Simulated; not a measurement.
These are the eigenvalues of the occupied orbitals of an atom or ion with whole-number occupations (hartree). Method: Dirac Kohn-Sham, BLYP, spin-unpolarised, spherical densities, finite nucleus; Fermi nuclear charge, rms radius of each element as measured or else 0.836 A^(1/3) + 0.57 fm; computed with a radial shooting solver on a logarithmic mesh with Libxc functionals.

| orbital | eigenvalue |
|---|---|
| 1s1/2 | -4250.235 |
| 2s1/2 | -793.8561 |
| 2p1/2 | -766.3592 |
| 2p3/2 | -625.6970 |
| 3s1/2 | -200.3808 |
| 3p1/2 | -187.6845 |
| 3p3/2 | -155.2786 |
| 3d3/2 | -134.8453 |
| 3d5/2 | -128.2675 |
| 4s1/2 | -51.03070 |
| 4p1/2 | -45.27392 |
| 4p3/2 | -36.82545 |
| 4d3/2 | -27.56898 |
| 4d5/2 | -26.01469 |
| 4f5/2 | -13.85085 |
| 4f7/2 | -13.44601 |
| 5s1/2 | -11.32248 |
| 5p1/2 | -9.08209 |
| 5p3/2 | -7.08232 |
| 5d3/2 | -3.78645 |
| 5d5/2 | -3.48996 |
| 6s1/2 | -1.73884 |
| 6p1/2 | -1.09153 |
| 6p3/2 | -0.76540 |
| 7s1/2 | -0.15049 |
| 5f5/2 | -0.12779 |
| 5f7/2 | -0.09738 |
| 6d3/2 | -0.09110 |
| 6d5/2 | -0.07321 |

Which element is it, and in what charge state? The configuration may be excited. Open shells, if any, are shared by 2j + 1.

Answer. Z = 92, uranium, charge 0: U in [Rn] 5f3 6d1 7s2. The list shows which subshells hold electrons but not how many an open one holds; the 1s level, -4250.2 hartree, gives Z - s = 92.2 by -(Z - s)^2/2, which with screening and relativity narrows Z to a few neighbours, and the depths of the outer levels then fix element, charge and occupations together.

The run behind this took 0.2 s (wall time) on one thread (processor not recorded).
